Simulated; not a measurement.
# How methods differ on C3H2F4 ((1e)-1,3,3,3-tetrafluoro-1-propene)

C3H2F4 has 9 atoms, charge 0, and is taken as a singlet. SMILES: `F/C=C/C(F)(F)F`. The coordinates come from a PBE0-D4/def2-TZVP relaxation.

Quantity: the electronic atomisation energy, in eV. The values are calculated. Electronic energies at fixed atoms, without zero-point motion or spin-orbit coupling.

```
                                level                    kind  program  value (eV)  CPU time (all runs)
      HF/6-31G* (spherical functions)            Hartree–Fock  unnamed       27.40                4.2 s
   SVWN5/6-31G* (spherical functions)                     LDA  unnamed       48.53                6.3 s
     PBE/6-31G* (spherical functions)                     GGA  unnamed       42.05                9.4 s
  r2SCAN/6-31G* (spherical functions)                meta-GGA  unnamed       40.22                 20 s
    PBE0/6-31G* (spherical functions)           global hybrid  unnamed       40.25                 11 s
 r2SCAN0/6-31G* (spherical functions)         hybrid meta-GGA  unnamed       38.87                 23 s
   HSE06/6-31G* (spherical functions)  range-separated hybrid  unnamed       40.30                 13 s
PBE-QIDH/6-31G* (spherical functions)           double hybrid  unnamed       38.91                 16 s
RPA@PBE0/6-31G* (spherical functions)                     RPA  unnamed       35.70                 19 s
```

The values span 27.40 to 48.53 eV. Times are those of the runs behind each value, whatever else they computed, on shared processors of several kinds: orders of magnitude only.

Run times: 36 timed runs behind this took 0.04 to 21 s of wall time each (median 0.42 s), on one thread of Arm Neoverse V1. Launch command of the longest: `dft run molecule.yaml --threads 1 --pin off --max-ram 3480MiB --events-out events.jsonl --progress --plain --runs-dir runs`. The hosts were shared with other jobs. The program was a development build.
